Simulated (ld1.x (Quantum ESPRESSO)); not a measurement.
## Er (Z = 68): excitation energies, all-electron against RRKJ

```
Element                 : Er (Z = 68)
Generator               : ld1.x (Quantum ESPRESSO) 7.5
Type                    : norm-conserving RRKJ (Kleinman–Bylander form)
Functional              : PBE
Relativity              : scalar-relativistic
Frozen core             : [Kr] 4d10
Valence charge          : 22
Reference configuration : 4f12 5s2 5p6 5d0 6s1.75 6p0.25
Partial waves           : 5p (bound): rc 2.15 bohr; 5d (bound, empty): rc 0.65 bohr; 4f (bound): rc 1.00 bohr; 5s (bound): rc 1.50 bohr
Local potential         : the s channel
Core correction         : Bessel-smoothed model core inside 0.45 bohr
rho0                    : 0.001
```

Occupied shells without a wave of their own: 6p, 6s. They enter only through the test configuration that unscreens the potential, and ld1.x also counts them in the model core charge.

Energies are relative to the spin-unpolarised reference configuration 4f12 5s2 5p6 5d0 6s1.75 6p0.25; without spin polarisation the order of configurations can differ from experiment. Not all tests gave a result: 2 of 7 tests not solved or not reliable. Left out of the table: 4f12 5s2 5p6 5d0 6s2 6p0 (solver errors, printed error -19.2 eV); 4f12 5s2 5p6 5d1 6s0 6p0 (solver errors, printed error -5072 eV). The frozen-core shift is the all-electron ΔE with the core orbitals held at their reference shape minus the fully relaxed ΔE.

ld1.x takes every shell without a wave as core, so the model core holds the 6p, 6s electrons as well and exchange and correlation see them twice. This cancels in the reference configuration, but the file is broken for other ones, and its errors say nothing about a proper core correction.

```tsv
valence configuration	charge	ΔE all-electron (eV)	error AE − PS (meV)	frozen-core shift (meV)
4f12 5s2 5p6 5d0 6s1 6p0	+1	5.702	-251	+3.0
4f12 5s2 5p6 5d0 6s0 6p0	+2	17.657	-892	+8.6
4f12 5s2 5p6 5d0 6s1.5 6p0	+0.5	1.857	-70	+1.0
4f12 5s2 5p5 5d0 6s2 6p0	+1	31.127	-37	+43
4f12 5s2 5p6 5d0 6s0 6p2	0	5.089	-286	+3.0
```

Levels in the configuration 4f12 5s2 5p5 5d0 6s2 6p0:

```
level  all-electron (eV)  pseudo (eV)
   4f            -14.883      -14.843
   5s            -63.604      -63.616
   5p            -37.603      -37.632
   6s            -10.654      -10.911
```

Note: ghost state, extra bound levels that the all-electron valence spectrum of the same l lacks: d at -77.4 eV. A true bound ghost makes a file unfit for plane-wave use. The 5d radius (0.65 bohr) lies inside the outermost node of the all-electron wave (0.73 bohr), which a nodeless pseudo-wave cannot match soundly.

Run time: the run behind this took 5.5 s of wall time on one thread (processor not recorded).
